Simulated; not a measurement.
Values are calculated unless marked as measured or tabulated.
Trend from F to At: ionisation energy by Delta-SCF between NIST ground configurations, and size. Level of theory: scalar-relativistic Kohn-Sham, PBEsol, spin-polarised, spherical densities, point nucleus; open shells are filled with parallel spins first (spin-orbit coupling, left out, can overturn this in heavy ions) (a radial shooting solver on a logarithmic mesh with Libxc functionals).

species      configuration  configuration of the ion  IE (eV)  NIST (eV)  kind  -e(HOMO) (eV)  outermost  <r> outermost (bohr)  r at 0.001 e/bohr^3 (bohr)
F             [He] 2s2 2p5              [He] 2s2 2p4   17.742     17.423  exp.    10.157 (2p)         2p                  1.13                        3.12
Cl            [Ne] 3s2 3p5              [Ne] 3s2 3p4   13.023     12.968  exp.     8.095 (3p)         3p                  1.86                        3.90
Br       [Ar] 3d10 4s2 4p5         [Ar] 3d10 4s2 4p4   11.864     11.814  exp.     7.458 (4p)         4p                  2.11                        4.15
I        [Kr] 4d10 5s2 5p5         [Kr] 4d10 5s2 5p4   10.583     10.451  exp.     6.770 (5p)         5p                  2.48                        4.51
At                [Hg] 6p5                  [Hg] 6p4    9.989      9.318  exp.     6.386 (6p)         6p                  2.64                        4.64

Reference values: NIST Atomic Spectra Database (exp. = measured, semi-emp. = semi-empirical, theory = theoretical value adopted there). Open shells are spherical and high-spin; term and fine-structure splittings are not resolved. Spin-orbit splitting is averaged out at the scalar-relativistic level.

Time and hardware: 10 timed runs behind this took 0.08 to 0.36 s of wall time each (median 0.2 s), on one thread (processor not recorded).
